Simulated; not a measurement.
Kinetic energies: the exact non-interacting value of the Kohn-Sham orbitals and orbital-free approximations, as 100 (|E| - |E exact|)/|E exact|, negative where the magnitude is too small. Species: Ba+ [Xe] 6s1; Mo+ [Kr] 4d5; Ge3+ [Ar] 3d10 4s1; Mc [Rn] 5f14 6d10 7s2 7p3. All-electron calculation, non-relativistic Kohn-Sham, PBE, spin-polarised, spherical densities, point nucleus. Program: a radial shooting solver on a logarithmic mesh with Libxc functionals. Every spin shell is full or empty, so the densities are truly spherical. Functionals are evaluated on that one density, not self-consistently.

| functional | Ba+ | Mo+ | Ge3+ | Mc |
|---|---|---|---|---|
| exact (hartree) | 7882.87 | 3975.02 | 2073.26 | 43582.6 |
| Thomas-Fermi | -5.15 | -5.57 | -6.18 | -4.10 |
| von Weizsacker | -59.95 | -55.95 | -51.66 | -68.68 |
| TF + vW | +34.90 | +38.47 | +42.17 | +27.22 |
| TF + vW/9 | -0.70 | -0.68 | -0.81 | -0.62 |
| TF + vW/5 | +2.86 | +3.24 | +3.49 | +2.16 |
| LC94 | +0.04 | +0.08 | -0.05 | +0.04 |
| APBEK | +0.08 | +0.14 | +0.04 | +0.05 |
| revAPBEK | +0.25 | +0.34 | +0.27 | +0.16 |
| Perdew 92 | -0.69 | -0.67 | -0.80 | -0.62 |
| Thakkar | -0.64 | -0.50 | -0.52 | -0.87 |
| Pearson | -0.92 | -0.97 | -1.21 | -0.74 |
| LKT | +18.34 | +20.55 | +22.85 | +13.89 |
| PG1 | +14.38 | +16.19 | +18.09 | +10.79 |
| DePristo-Kress | -0.14 | -0.06 | -0.14 | -0.21 |
| Ernzerhof | -0.44 | -0.37 | -0.43 | -0.45 |

Time and hardware: 4 timed runs behind this took 0.18 to 0.41 s of wall time each, on one thread (processor not recorded).
